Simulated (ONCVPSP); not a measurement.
**Configuration tests for Sc (ONCV)**

| Quantity | Value |
| --- | --- |
| Element | Sc (Z = 21) |
| Generator | ONCVPSP 4.0.1 |
| Type | optimised norm-conserving Vanderbilt (ONCV) |
| Functional | revPBE |
| Relativity | scalar-relativistic |
| Frozen core | [Ne] |
| Valence charge | 11 |
| Reference configuration | 3s2 3p6 3d1 4s2 |
| Partial waves | 3s+4s: rc 1.85 bohr, ncon 4, nbas 8, qcut 7.3 1/bohr, 2 projectors; 3p: rc 1.05 bohr, ncon 3, nbas 7, qcut 7.4 1/bohr, 1 projector; 3d: rc 2.05 bohr, ncon 4, nbas 9, qcut 6.5 1/bohr, 2 projectors, debl 3.4 Ha |
| Local potential | polynomial inside 1.00 bohr (lpopt 5, dvloc0 3 Ha) |
| Core correction | Teter function, fcfact 3.75, rcfact 1.75 |

Energies are relative to the spin-unpolarised reference configuration 3s2 3p6 3d1 4s2; without spin polarisation the order of configurations can differ from experiment. Not all tests gave a result: 1 of 4 tests not solved or not reliable.

```
valence configuration  charge  ΔE all-electron (eV)  error AE − PS (meV)
      3s2 3p6 3d1 4s1      +1                 6.834                 -0.4
      3s2 3p6 3d1 4s0      +2                19.474                 -3.2
  3s2 3p6 3d1 4s0 4p1      +1                10.216                  +10
```

Levels in the configuration 3s2 3p6 3d1 4s0 4p1:

| level | all-electron (eV) | pseudo (eV) |
| --- | --- | --- |
| 3s | -63.292 | -63.330 |
| 3p | -41.817 | -41.831 |
| 3d | -10.939 | -10.945 |
| 4p | -6.857 | -6.863 |

The ONCVPSP run behind this took 6.7 s on one thread (processor not recorded).
